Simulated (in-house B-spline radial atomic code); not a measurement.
# Removing one electron from Th88+

Closed shell 1s2. Computed with a B-spline radial code for spherical atoms: Koopmans values of Dirac-Hartree-Fock plus a diagonal self-energy, in second order or with its direct term screened (direct RPA, with the hole-particle interaction, or full time-dependent Hartree-Fock), linearised in energy; no-pair Dirac-Coulomb Hamiltonian, finite nucleus. Shifts add to the Koopmans value (the ΔSCF shift is orbital relaxation alone); the final value takes TDHF screening with Breit and QED.

Command:
```bash
python run_mb.py task.json out
```
Settings (nuclear radius in fm, box in bohr, cutoff in hartree):
```
basis_form          2
Z                   90
core_configuration  1s2
rms_radius          5.7848
mass_number         232
speed_of_light      137.036
box_radius          1.721
lmax                7
intervals           54
virtual_cutoff      32400.0
```

Time taken, with all properties: 0.6 s on 1 thread of Arm Neoverse N1, on a shared host.

Energies in eV:

```
subshell   Koopmans  ΔSCF shift  second order  direct RPA  hole-particle  TDHF  Breit + QED  final
   1s1/2  123634.01      -2.422             ?           ?              ?     ?            ?      ?
```

(1) What does the self-energy do to 1s1/2?

## Answers

(1) It shifts the removal energy by -0.985 eV in second order, -0.947 with direct RPA, -0.989 with the hole-particle term and -0.997 with TDHF screening (quasi-particle weight 1.000); Breit and QED add -548.053 eV. The final value is 123084.96 eV, against 123091 ± 0.6 eV (NIST, tabulated theory). Recoil and two-electron QED terms are left out.
